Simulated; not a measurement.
Reactions of C$_{2}$H$_{8}$B$_{2}$, SMILES `CBBC`.

Calculated with an electronic-structure code (gas phase, PBE0-D4/def2-TZVP geometries, no zero-point term in ΔE). CBS: MP2 limit from def2 TZ/QZ plus the TZ coupled-cluster correction, frozen cores. This one scheme is used for every species. For Ge outer-core shells are correlated without core-valence functions, which leaves a few kJ/mol of doubt a bond. Scalar relativity is left out up to krypton. Each species was taken in one conformer, which may not be the lowest. Close contacts that the SMILES don't draw, and that count in the energies: S···B 2.15 Å in `CBCS`.

Task: Order these by ΔE at CCSD(T)/CBS, lowest first. (An estimate is asked.)
A. `CBBC` + `NCF` → `CBNCF` + `BC`
B. `CBBC` + `C[SiH](O)O[SiH3]` → `CBBO` + `C[SiH](C)O[SiH3]`
C. `CBBC` + `CC(N)F` → `CBC(C)N` + `CBF`
D. `CBBC` + `CCO` → `CBOCC` + `BC`
E. `CBBC` + `[NH2][Ge][OH]` → `C[O][Ge][NH2]` + `BBC`
F. `CBBC` + `O=CO` → `CBOC=O` + `BC`
G. `CBBC` + `S=C=CCl` → `CBC(Cl)=C=S` + `BC`
H. `CBBC` + `SCCS` → 2 `CBCS`

Result: C (-2.01 eV), D (-1.72 eV), A (-1.52 eV), F (-1.29 eV), H (-0.97 eV), G (-0.88 eV), B (-0.10 eV), E (+0.99 eV).

Largest T1 diagnostic: 0.016, for `O=CO`.

Wall times of runs on species here: PBE0-D4/def2-TZVP vibrational analysis (15 runs), 29 s to 5 min each. They ran on 2 to 4 threads of various AMD EPYC, Arm Neoverse and Intel Xeon processors (where recorded). Some shared hosts; development build.
